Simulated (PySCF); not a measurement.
**Nuclear repulsion and electron count by hand**

System: HAl, singlet, geometry from GFN2-xTB (such geometries of metal compounds can be far from the true shape). Level: MP2/cc-pVTZ (PySCF). Sums are taken with unrounded values, so a last digit can differ.

Coordinates (Å):

```
atom        x        y         z
----  -------  -------  --------
Al1   0.00000  0.00000  -0.11522
H2    0.00000  0.00000   1.49785
```

Question: Work out the nuclear repulsion energy and the numbers of alpha and beta electrons.

Answer: In atomic units each pair adds Z_i Z_j / r_ij, with r in bohr (1 bohr = 0.529177 Å).
| pair | r (Å) | r (bohr) | Z_i Z_j | term (Eh) |
|---|---|---|---|---|
| Al1-H2 | 1.6131 | 3.0483 | 13 | 4.2647 |
The sum is 4.2647 Eh; PySCF gives 4.2647 Eh. The atomic numbers add up to 14, so at charge +0 there are 14 electrons; multiplicity 1 means 0 unpaired, so 7 alpha and 7 beta.
